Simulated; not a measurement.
C₄H₁₂SW⁺, that is WSMe4 with one electron fewer. Total charge 1; doublet. Geometry PBE0-D4/def2-SVP, that of the neutral singlet; atoms count from 1.

```
atom   x (Å)   y (Å)   z (Å)
  W1  -0.498   0.121   0.434
  S2  -2.080   0.504   1.811
  C3  -1.193  -0.926  -1.298
  H4  -1.652  -1.881  -0.994
  H5  -0.372  -1.132  -2.003
  H6  -1.966  -0.332  -1.810
  C7   0.455  -1.755   0.824
  H8   1.277  -1.946   0.116
  H9  -0.281  -2.572   0.749
 H10   0.856  -1.761   1.850
 C11   1.371   0.883   1.142
 H12   1.625   0.416   2.107
 H13   1.290   1.969   1.309
 H14   2.186   0.691   0.425
 C15  -0.276   1.711  -0.980
 H16  -0.062   2.654  -0.451
 H17  -1.217   1.848  -1.536
 H18   0.538   1.507  -1.694
```

In the def2 sets W takes a core potential; there is no spin–orbit coupling.

**Question.** Estimate the Mulliken populations from the PBE0/def2-TZVP orbitals of the program.

**Answer.** 
```csv
atom,charge (e),spin (α − β),d electrons
W1,0.93,-0.23,3.95
S2,-0.06,0.63,–
C3,-0.58,0.15,–
H4,0.21,0.01,–
H5,0.20,0.00,–
H6,0.20,0.00,–
C7,-0.58,0.15,–
H8,0.20,0.00,–
H9,0.21,0.01,–
H10,0.20,0.00,–
C11,-0.58,0.15,–
H12,0.20,0.00,–
H13,0.21,0.01,–
H14,0.20,0.00,–
C15,-0.58,0.15,–
H16,0.21,0.01,–
H17,0.20,0.00,–
H18,0.20,0.00,–
```
Mulliken values depend strongly on the basis.

**Question.** Where does the spin sit?

**Answer.** Summed by element: W -0.23, S 0.63, C 0.59, H 0.01, of 1 unpaired in all. Largest on single atoms: S2 0.63, W1 -0.23, C3 0.15.

**Question.** And the Mayer bond orders between heavy atoms (over 0.3)?

**Answer.** W1–S2 1.84 (2.13 Å); W1–C3 0.94 (2.14 Å); W1–C7 0.94 (2.14 Å); W1–C11 0.94 (2.14 Å); W1–C15 0.94 (2.14 Å).
